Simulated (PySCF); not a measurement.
Several molecules and their computed UV-vis stick spectra, shuffled. Theory: TDDFT B3LYP/def2-SVPD, vertical, gas phase, core orbitals frozen in the response (PySCF). Geometries: GFN2-xTB; one conformer of each isolated species. Triplets are in the Tamm–Dancoff approximation.

A. `O=Cc1cc(C)pcc1`
B. `O=S1(=O)OC[C@H](F)O1`
C. `Clc1cnccn1`
D. `[nH]1c(pcn1)SC`
E. `N#C/C(C=O)=N\[SiH2]C=O`

Lowest singlet levels (six at most, fewer where fewer were computed) with oscillator strengths:

1. 263 nm (f 0.000); 253 nm (f 0.203); 233 nm (f 0.011); 224 nm (f 0.004); 222 nm (f 0.004); 219 nm (f 0.000); T1 3.55 eV
2. 301 nm (f 0.005); 264 nm (f 0.000); 245 nm (f 0.098); 227 nm (f 0.000); 208 nm (f 0.167); 202 nm (f 0.000); T1 3.46 eV
3. 363 nm (f 0.000); 296 nm (f 0.060); 289 nm (f 0.009); 277 nm (f 0.241); 235 nm (f 0.000); 229 nm (f 0.000); T1 2.80 eV
4. 464 nm (f 0.004); 446 nm (f 0.096); 356 nm (f 0.001); 345 nm (f 0.052); 245 nm (f 0.003); 238 nm (f 0.000); T1 2.10 eV
5. 157 nm (f 0.002); 154 nm (f 0.004); 147 nm (f 0.004); 146 nm (f 0.001); 144 nm (f 0.003); 140 nm (f 0.008); T1 7.49 eV

Question: Which spectrum belongs to which structure?

Answer: 1 = D, 2 = C, 3 = A, 4 = E, 5 = B.
- A: S1 at 3.41 eV, HOMO-1→LUMO (95%); Löwdin shares by element: HOMO carbon 43% or more, phosphorus 28% (atoms not listed hold the other 29%); LUMO phosphorus 26%, carbon 26% or more, oxygen 14% (atoms not listed hold the other 35%); HOMO -7.23 and LUMO -2.75 eV; point group Cs, 3 of its 6 listed states under f = 0.0005.
- B: S1 at 7.87 eV, HOMO→LUMO (93%); Löwdin shares by element: HOMO oxygen 88% or more; LUMO sulfur 28%, oxygen 26% or more, carbon 10% or more (atoms not listed hold the other 36%); HOMO -9.39 and LUMO -0.33 eV.
- C: S1 at 4.12 eV, HOMO→LUMO (100%); Löwdin shares by element: HOMO nitrogen 56%, carbon 18% or more (atoms not listed hold the other 26%); LUMO nitrogen 49%, carbon 24% or more (atoms not listed hold the other 27%); HOMO -7.55 and LUMO -2.09 eV; point group Cs, 3 of its 6 listed states under f = 0.0005.
- D: S1 at 4.71 eV, HOMO→LUMO+1 (97%); Löwdin shares by element: HOMO sulfur 33%, phosphorus 23%, carbon 18% or more, nitrogen 11% or more; LUMO phosphorus 30%, carbon 29% or more, nitrogen 15% or more, sulfur 13%; HOMO -6.12 and LUMO -0.79 eV; point group Cs, 2 of its 6 listed states under f = 0.0005.
- E: S1 at 2.67 eV, HOMO-1→LUMO (92%); Löwdin shares by element: HOMO oxygen 49% or more, carbon 19% or more, silicon 11%, hydrogen 9% or more; LUMO carbon 31% or more, nitrogen 27% or more, oxygen 14% or more (atoms not listed hold the other 28%); HOMO -7.44 and LUMO -4.16 eV.

Time and hardware: 5 timed runs behind this (TDDFT B3LYP/def2-SVPD; inputs of 10 to 16 atoms) took 20 s to 1.8 min of wall time each (median 38 s), on one thread of Arm Neoverse N1 or Intel Xeon 6975P-C (where recorded). Some hosts were shared with other jobs, which can slow a run.
